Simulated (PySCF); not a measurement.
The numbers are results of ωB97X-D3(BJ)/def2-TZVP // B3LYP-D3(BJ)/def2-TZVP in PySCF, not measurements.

```python
import json, numpy as np
from pyscf import gto, dft
from fastk import lowrank_exchange
atoms = """
F      1.396535     1.254138     0.393480
C      0.938798     0.028523     0.039453
F      1.507900    -0.271557    -1.153470
F      1.437413    -0.850655     0.942459
Si    -0.993483    -0.030192    -0.041753
H     -1.497049     0.310590     1.302205
H     -1.372141    -1.401069    -0.433237
H     -1.417972     0.960224    -1.049136
"""
def scf(charge, spin, dm0=None):
    mol = gto.M(atom=atoms, basis='def2-tzvp', ecp={}, charge=charge, spin=spin, verbose=4, max_memory=5040)
    mf = dft.KS(mol, xc='wb97x-d3bj').density_fit(auxbasis="def2-universal-jkfit")
    mf.grids.level = 3
    mf.conv_tol = 1e-8
    mf.max_cycle = 60
    mf.kernel(dm0)
    if not mf.converged:
        mf = mf.newton().run(mf.mo_coeff, mf.mo_occ).undo_soscf()
    return mf
mf = scf(0, 0)
lowrank_exchange(mf)  # same exchange matrices as the stock routine, built faster for response steps
e, occ = np.ravel(mf.mo_energy), np.ravel(mf.mo_occ)
ev = 27.211386245988
occupied, empty = np.sort(e[occ > 0]) * ev, np.sort(e[occ == 0]) * ev
print("highest occupied levels (eV):", np.round(occupied[-6:], 3))
print("lowest empty levels (eV):", np.round(empty[:6], 3))
res = dict(converged=bool(mf.converged), energy=mf.e_tot, dispersion=float(mf.get_dispersion()) if mf.do_disp() else 0.0, nlc=bool(mf.do_nlc()), nao=mf.mol.nao, cycles=mf.cycles,
           occupied=occupied[-8:].tolist(), empty=empty[:8].tolist(), dipole=mf.dip_moment().tolist(), s2=float(mf.spin_square()[0]),
           mulliken=mf.mulliken_pop(verbose=3)[1].tolist(), meta_lowdin=mf.mulliken_meta(verbose=3)[1].tolist())
mf.grids = dft.gen_grid.Grids(mf.mol).set(level=1).build()  # coarser grid for the response steps
for singlet, n in ((True, 6), (False, 3)):
    td = mf.TDA(); td.singlet = singlet; td.nstates = n; td.conv_tol = 1e-4; td.kernel(); td.analyze(verbose=3)
    res["singlets" if singlet else "triplets"] = dict(e=(td.e * ev).tolist(), converged=np.ravel(td.converged).tolist(), f=td.oscillator_strength().tolist() if singlet else None)
dm = mf.make_rdm1()
res["vertical"] = []
for charge, spin in [(1, 1)]:
    ion = scf(charge, spin, np.array([dm / 2, dm / 2]) if dm.ndim == 2 else dm.sum(0))
    res["vertical"].append(dict(charge=charge, spin=spin, energy=ion.e_tot, converged=bool(ion.converged), s2=float(ion.spin_square()[0]), homo=float(np.ravel(ion.mo_energy)[np.ravel(ion.mo_occ) > 0].max() * ev)))
json.dump(res, open("result.json", "w"))
```

Output (fastk is a local helper that only speeds up exchange builds; the second block of atomic charges is the meta-Löwdin one):

```
nuclear repulsion = 249.93051358135
number of shells = 69
number of NR pGTOs = 271
number of NR cGTOs = 179
basis = def2-tzvp
ecp = {}

******** <class 'pyscf.df.df_jk.DFRKS'> ********
method = DFRKS
initial guess = minao
damping factor = 0
level_shift factor = 0
DIIS = <class 'pyscf.scf.diis.CDIIS'>
diis_start_cycle = 1
diis_space = 8
diis_damp = 0
SCF conv_tol = 1e-08
SCF conv_tol_grad = None
SCF max_cycles = 60
direct_scf = False
XC library pyscf.dft.libxc version 7.1.2
    S. Lehtola, C. Steigemann, M. J. T. Oliveira, and M. A. L. Marques,  SoftwareX 7, 1–5 (2018)
XC functionals = wb97x-d3bj
    N. Mardirossian and M. Head-Gordon,  Phys. Chem. Chem. Phys. 16, 9904–9924 (2014)
radial grids:
    Treutler-Ahlrichs [JCP 102, 346 (1995); DOI:10.1063/1.469408] (M4) radial grids

becke partition: Becke, JCP 88, 2547 (1988); DOI:10.1063/1.454033
grids dens level: 3
symmetrized grids: False
small_rho_cutoff = 0
Initial guess from minao.
tot grids = 105512
******** <class 'pyscf.df.df.DF'> ********
auxbasis = def2-universal-jkfit
Create RSH-DF object <pyscf.df.df.DF object at 0xfdd37ff9210> for omega=0.3
******** <class 'pyscf.df.df.DF'> ********
auxbasis = auxmol.basis = def2-universal-jkfit
Calc dispersion correction with DFTD3.
Parameters: xc=wb97x, version=d3bj, atm=False
init E= -629.490763696994
  HOMO = -0.341287536644259  LUMO = 0.0510919676424812  gap/eV = 10.67719
cycle= 1 E= -628.981540460972  delta_E= 0.509  |g|= 0.949  |ddm|= 2.09
  HOMO = -0.470004067327483  LUMO = 0.0268019523069004  gap/eV = 13.51878
cycle= 2 E= -628.96980622845  delta_E= 0.0117  |g|= 1.11  |ddm|= 0.865
  HOMO = -0.456349965772626  LUMO = 0.0646265703217255  gap/eV = 14.17649
cycle= 3 E= -629.14449444989  delta_E= -0.175  |g|= 0.0484  |ddm|=  0.4
  HOMO = -0.444592833175448  LUMO = 0.0728583911120236  gap/eV = 14.08057
cycle= 4 E= -629.145076520917  delta_E= -0.000582  |g|= 0.0196  |ddm|= 0.0474
  HOMO = -0.448197380388214  LUMO = 0.0734747539502661  gap/eV = 14.19542
cycle= 5 E= -629.145175236306  delta_E= -9.87e-05  |g|= 0.0039  |ddm|= 0.021
  HOMO = -0.447919482581578  LUMO = 0.0731689945613864  gap/eV = 14.17954
cycle= 6 E= -629.145181178904  delta_E= -5.94e-06  |g|= 0.00102  |ddm|= 0.00543
  HOMO = -0.448002574660512  LUMO = 0.0731739777651508  gap/eV = 14.18194
cycle= 7 E= -629.145181614788  delta_E= -4.36e-07  |g|= 0.000285  |ddm|= 0.0014
  HOMO = -0.448002643122394  LUMO = 0.0731658794716293  gap/eV = 14.18172
cycle= 8 E= -629.14518164808  delta_E= -3.33e-08  |g|= 5.02e-05  |ddm|= 0.000495
  HOMO = -0.448000107931396  LUMO = 0.0731652956004625  gap/eV = 14.18163
cycle= 9 E= -629.145181649666  delta_E= -1.59e-09  |g|= 6.39e-06  |ddm|= 0.000128
  HOMO = -0.44800040057374  LUMO = 0.0731653726413995  gap/eV = 14.18164
Extra cycle  E= -629.145181649695  delta_E= -2.94e-11  |g|= 3.1e-06  |ddm|= 1.68e-05
converged SCF energy = -629.145181649695
highest occupied levels (eV): [-14.976 -14.976 -14.347 -13.159 -13.158 -12.191]
lowest empty levels (eV): [1.991 2.812 2.812 3.416 4.826 4.826]
Calc dispersion correction with DFTD3.
Parameters: xc=wb97x, version=d3bj, atm=False
Dipole moment(X, Y, Z, Debye): -2.29888, -0.06986, -0.09658
 ** Mulliken atomic charges  **
charge of    0F =     -0.16816
charge of    1C =      0.34295
charge of    2F =     -0.16819
charge of    3F =     -0.16816
charge of    4Si =      0.17274
charge of    5H =     -0.00373
charge of    6H =     -0.00372
charge of    7H =     -0.00373
 ** Mulliken atomic charges  **
charge of    0F =     -0.28215
charge of    1C =      0.57947
charge of    2F =     -0.28215
charge of    3F =     -0.28215
charge of    4Si =      0.51856
charge of    5H =     -0.08386
charge of    6H =     -0.08386
charge of    7H =     -0.08386
tot grids = 34912

******** <class 'pyscf.tdscf.rks.TDA'> for <class 'pyscf.df.df_jk.DFRKS'> ********
nstates = 6 singlet
deg_eia_thresh = 1.000e-03
wfnsym = None
conv_tol = 0.0001
eigh lindep = 1e-12
eigh level_shift = 0
eigh max_cycle = 100

Excitation energies (eV)
[9.19181568 9.19186536 9.48128835 9.5885898  9.58866183 9.84327969]

** Singlet excitation energies and oscillator strengths **
Excited State   1:      9.19182 eV    134.89 nm  f=0.0002
Excited State   2:      9.19187 eV    134.88 nm  f=0.0002
Excited State   3:      9.48129 eV    130.77 nm  f=0.1452
Excited State   4:      9.58859 eV    129.30 nm  f=0.0098
Excited State   5:      9.58866 eV    129.30 nm  f=0.0098
Excited State   6:      9.84328 eV    125.96 nm  f=0.0000

******** <class 'pyscf.tdscf.rks.TDA'> for <class 'pyscf.df.df_jk.DFRKS'> ********
nstates = 3 triplet
deg_eia_thresh = 1.000e-03
wfnsym = None
conv_tol = 0.0001
eigh lindep = 1e-12
eigh level_shift = 0
eigh max_cycle = 100

Excitation energies (eV)
[8.3835423  8.62691668 8.62712991]

** Triplet excitation energies and oscillator strengths **
Excited State   1:      8.38354 eV    147.89 nm  f=0.0000
Excited State   2:      8.62692 eV    143.72 nm  f=0.0000
Excited State   3:      8.62713 eV    143.71 nm  f=0.0000

nuclear repulsion = 249.93051358135
number of shells = 69
number of NR pGTOs = 271
number of NR cGTOs = 179
basis = def2-tzvp
ecp = {}

******** <class 'pyscf.df.df_jk.DFUKS'> ********
method = DFUKS
initial guess = minao
damping factor = 0
level_shift factor = 0
DIIS = <class 'pyscf.scf.diis.CDIIS'>
diis_start_cycle = 1
diis_space = 8
diis_damp = 0
SCF conv_tol = 1e-08
SCF conv_tol_grad = None
SCF max_cycles = 60
direct_scf = False
number electrons alpha = 25  beta = 24
XC library pyscf.dft.libxc version 7.1.2
    S. Lehtola, C. Steigemann, M. J. T. Oliveira, and M. A. L. Marques,  SoftwareX 7, 1–5 (2018)
XC functionals = wb97x-d3bj
    N. Mardirossian and M. Head-Gordon,  Phys. Chem. Chem. Phys. 16, 9904–9924 (2014)
radial grids:
    Treutler-Ahlrichs [JCP 102, 346 (1995); DOI:10.1063/1.469408] (M4) radial grids

becke partition: Becke, JCP 88, 2547 (1988); DOI:10.1063/1.454033
grids dens level: 3
symmetrized grids: False
small_rho_cutoff = 0
tot grids = 105512
******** <class 'pyscf.df.df.DF'> ********
auxbasis = def2-universal-jkfit
Create RSH-DF object <pyscf.df.df.DF object at 0xfdd1278f110> for omega=0.3
******** <class 'pyscf.df.df.DF'> ********
auxbasis = auxmol.basis = def2-universal-jkfit
Calc dispersion correction with DFTD3.
Parameters: xc=wb97x, version=d3bj, atm=False
init E= -629.145181649695
  alpha nocc = 25  HOMO = -0.448000215760609  LUMO = 0.0731653909332755
  beta  nocc = 24  HOMO = -0.483565007065529  LUMO = -0.448000215760609

WARN: HOMO -0.448000215760609 >= LUMO -0.448000215760609

cycle= 1 E= -628.650085436849  delta_E= 0.495  |g|= 0.274  |ddm|= 0.576
  alpha nocc = 25  HOMO = -0.728642014703367  LUMO = -0.1763730882178
  beta  nocc = 24  HOMO = -0.721587713447678  LUMO = -0.541455577380233
  HOMO = -0.721587713448  LUMO = -0.54145557738  gap/eV = 4.90165
cycle= 2 E= -628.682777558401  delta_E= -0.0327  |g|= 0.168  |ddm|= 0.367
  alpha nocc = 25  HOMO = -0.712882761527185  LUMO = -0.127586166842132
  beta  nocc = 24  HOMO = -0.704846957334103  LUMO = -0.468682324926853
  HOMO = -0.704846957334  LUMO = -0.468682324927  gap/eV = 6.42637
cycle= 3 E= -628.693090821592  delta_E= -0.0103  |g|= 0.0291  |ddm|= 0.0945
  alpha nocc = 25  HOMO = -0.708910369630097  LUMO = -0.124646419785597
  beta  nocc = 24  HOMO = -0.700972218967967  LUMO = -0.459819628007459
  HOMO = -0.700972218968  LUMO = -0.459819628007  gap/eV = 6.56210
cycle= 4 E= -628.693379225453  delta_E= -0.000288  |g|= 0.0204  |ddm|= 0.0264
  alpha nocc = 25  HOMO = -0.706827799449694  LUMO = -0.122509996285846
  beta  nocc = 24  HOMO = -0.699061708396337  LUMO = -0.455784624703121
  HOMO = -0.699061708396  LUMO = -0.455784624703  gap/eV = 6.61991
cycle= 5 E= -628.693550563638  delta_E= -0.000171  |g|= 0.00433  |ddm|= 0.0129
  alpha nocc = 25  HOMO = -0.707345469114152  LUMO = -0.123028081198339
  beta  nocc = 24  HOMO = -0.699712301311171  LUMO = -0.455283659204937
  HOMO = -0.699712301311  LUMO = -0.455283659205  gap/eV = 6.65124
cycle= 6 E= -628.693572766073  delta_E= -2.22e-05  |g|= 0.00122  |ddm|= 0.00696
  alpha nocc = 25  HOMO = -0.70726004764677  LUMO = -0.12301072844109
  beta  nocc = 24  HOMO = -0.699693391981886  LUMO = -0.455191480648686
  HOMO = -0.699693391982  LUMO = -0.455191480649  gap/eV = 6.65324
cycle= 7 E= -628.693574656968  delta_E= -1.89e-06  |g|= 0.000361  |ddm|= 0.00181
  alpha nocc = 25  HOMO = -0.707284190110167  LUMO = -0.123042349638279
  beta  nocc = 24  HOMO = -0.699744733696472  LUMO = -0.455192491207569
  HOMO = -0.699744733696  LUMO = -0.455192491208  gap/eV = 6.65461
cycle= 8 E= -628.693574834911  delta_E= -1.78e-07  |g|= 0.000103  |ddm|= 0.000569
  alpha nocc = 25  HOMO = -0.707274995321259  LUMO = -0.123045778793432
  beta  nocc = 24  HOMO = -0.69975021919421  LUMO = -0.455196059293556
  HOMO = -0.699750219194  LUMO = -0.455196059294  gap/eV = 6.65466
cycle= 9 E= -628.693574861978  delta_E= -2.71e-08  |g|= 3.71e-05  |ddm|= 0.00023
  alpha nocc = 25  HOMO = -0.707267303316097  LUMO = -0.123044445321884
  beta  nocc = 24  HOMO = -0.6997485275663  LUMO = -0.455195625404016
  HOMO = -0.699748527566  LUMO = -0.455195625404  gap/eV = 6.65462
cycle= 10 E= -628.693574865524  delta_E= -3.55e-09  |g|= 1.3e-05  |ddm|= 7.91e-05
  alpha nocc = 25  HOMO = -0.707264372951507  LUMO = -0.123042799742245
  beta  nocc = 24  HOMO = -0.699746948627727  LUMO = -0.455194769818959
  HOMO = -0.699746948628  LUMO = -0.455194769819  gap/eV = 6.65460
Extra cycle  E= -628.693574865805  delta_E= -2.81e-10  |g|= 8.55e-06  |ddm|= 1.82e-05
converged SCF energy = -628.693574865805  <S^2> = 0.75451158  2S+1 = 2.0045065
```

Cost: about 4 core-minutes (a rough figure).
